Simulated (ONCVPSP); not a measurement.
**Hardness and transferability of assorted potentials**

Generated with ld1.x 7.5 (TM, RRKJ, ultrasoft, PAW), atompaw 4.2 or ONCVPSP 4.0.1. The cutoff is in Ry: for ld1.x and atompaw files where the sum of valence levels is converged to 10 mRy in a Bessel basis, for ONCV files where the hardest occupied wave has 1 mHa per electron of residual kinetic energy. The error is the largest all-electron minus pseudo excitation energy over each file’s own test configurations (ionisations up to +4, promotions, holes and added fractions of an electron), all of which were solved. The labels leave out finer settings (local radius, basis sizes, second energies), which also bear on the numbers. Spin-polarised tests are not counted. The rows are a selection from randomly drawn settings: files with unsolved tests, undetermined cutoffs or missed reference levels are left out.

A true bound ghost makes a file unfit for plane-wave use even where its test errors are small: the radial tests pick states by their node count and pass the ghost by.

```csv
element,potential,cutoff (Ry),largest error (meV),bound ghosts
Te,"ONCV, PBE, scalar-relativistic, rc 1.20/1.40/0.95/1.45 (spdf), local smoothed, core correction no, reference 4s2 4p6 4d10 5s1 5p5, qcut 8.9/11.7/8.7/7.1, projectors 3/3/2/2",286,-5.1,none
Ce,"ONCV, PBE, scalar-relativistic, rc 2.05/1.85/4.00/1.75 (spdf), local smoothed, core correction yes, reference 4f0.5 5s2 5p6 5d1.5 6s2, qcut 4.7/5.4/3.5/9, projectors 2/2/1/2",71,+58,none
Hf,"ONCV, PBEsol, fully relativistic, rc 1.65/1.80/2.65 (spd), local smoothed, core correction yes, reference 5s2 5p6 5d1, qcut 5.9/6.1/5.9, projectors 2/2/3",28,-351,none
Hf,"ONCV, PBEsol, scalar-relativistic, rc 2.15/1.80/2.90 (spd), local smoothed, core correction yes, reference 5s2 5p6 5d2 6s1.75, qcut 4.8/6.3/4.6, projectors 2/3/1",19,-985,none
Hf,"ONCV, PBE, fully relativistic, rc 2.55/1.40/2.10 (spd), local smoothed, core correction yes, reference 5p6 5d2.5 6s1.5, qcut 2.8/5.2/4.1, projectors 1/2/3",128,-18,s
Po,"ONCV, PBE, scalar-relativistic, rc 1.30/1.40/1.55 (spd), local smoothed, core correction yes, reference 5s2 5p6 5d10 6s2 6p4, qcut 12.3/11.8/10.2, projectors 2/2/2",89,-25,none
```

Problem. Fill in the row for Pa: ONCV, PBEsol, scalar-relativistic, rc 2.70/2.60/1.45/1.75 (spdf), local smoothed, core correction yes, reference 5d10 5f2 6s2 6p6 6d1 7s1, qcut 3.9/5.8/10.4/11.5, projectors 2/2/2/2.

Solution. cutoff 85 Ry, largest error -13 meV, bound ghosts: s, p.

Problem. Fill in the row for Cd: ONCV, PBEsol, scalar-relativistic, rc 1.70/1.60/1.20 (spd), local smoothed, core correction no, reference 4s2 4p6 4d10 5s1.5, qcut 6.7/8.3/9.3, projectors 2/2/2.

Solution. cutoff 74 Ry, largest error -6.1 meV, bound ghosts: none.

Problem. Fill in the row for Ge: ONCV, Wu-Cohen, scalar-relativistic, rc 1.70/1.25/1.25 (spd), local smoothed, core correction yes, reference 3p6 3d10 4s1 4p3, qcut 4.2/10.7/13.7, projectors 2/2/2.

Solution. cutoff 145 Ry, largest error -15 meV, bound ghosts: none.

Cost: 9 timed runs behind this took 3.9 to 10 s of wall time each (median 5.1 s), on one thread (processor not recorded).
